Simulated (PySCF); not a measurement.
Ligand exchange on a metal centre used in film growth or etching (Zr Cl-OCH3). All species are isolated molecules in the gas phase. One relaxed conformer stands for each flexible species; it need not be the lowest.

These are B3LYP-D3(BJ)/def2-TZVP // r2SCAN-D4/def2-SVP (PySCF) values and carry that method's errors. B3LYP has the VWN-RPA correlation part, as in Gaussian. 

```
species                                        mean distance from the central atom to its bonded neighbours (Å)  coordination number  HOMO–LUMO gap (eV)  HOMO (eV)  charge on the central atom (Mulliken) (e)
---------------------------------------------  ----------------------------------------------------------------  -------------------  ------------------  ---------  -----------------------------------------
0 of 4 Cl replaced by OCH3 ([Zr(Cl)4])                                                                    2.330                    4                6.48      -9.43                                       1.32
1 of 4 Cl replaced by OCH3 ([Zr(Cl)3(OCH3)])                                                              2.236                    4                6.77      -8.89                                       1.44
2 of 4 Cl replaced by OCH3 ([Zr(Cl)2(OCH3)2])                                                             2.140                    4                6.98      -8.35                                       1.54
4 of 4 Cl replaced by OCH3 ([Zr(OCH3)4])                                                                  1.939                    4                7.17      -7.28                                       1.73
```
